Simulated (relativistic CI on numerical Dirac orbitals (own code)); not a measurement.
Bk4+ (5f7) in a crystal field

Calculated by Dirac-Coulomb-Breit CI, orbitals from a KLI potential per configuration, QED by a radiative potential, one configuration in a parametric crystal field, unscaled Slater integrals (own radial code). With so little scaling, terms lie 10 to 35 % too far apart, which can change the order of excited levels.

Field parameters in Wybourne normalisation. The field is a parameter set, without covalency.

S is read from ⟨S²⟩ = S(S + 1).

Powder χT (cm³ K mol⁻¹) by Van Vleck's formula, with temperature-independent terms:

```tsv
Field	2 K	5 K	10 K	20 K	50 K	100 K	200 K	300 K
D3h, B20 = 4190, B40 = -1970, B60 = -2570, B66 = 430 cm⁻¹	5.95	6.13	6.42	6.86	7.34	7.46	7.49	7.5
D4h, B20 = -2350, B40 = 5530, B44 = -2020, B60 = 2740, B64 = 540 cm⁻¹	6.15	6.85	7.18	7.36	7.47	7.49	7.5	7.5
```

(1) For D4h, B20 = -2350, B40 = 5530, B44 = -2020, B60 = 2740, B64 = 540 cm⁻¹: what effective moment follows at 300 K?

## Answers

(1) μ_eff = √(8χT) = 7.74 μB. The LS value g√(J(J + 1)) of the free ion's ⁸S°7/2 level is 7.94 μB. The level holds only 84 % of that term, so intermediate coupling accounts for much of any difference.
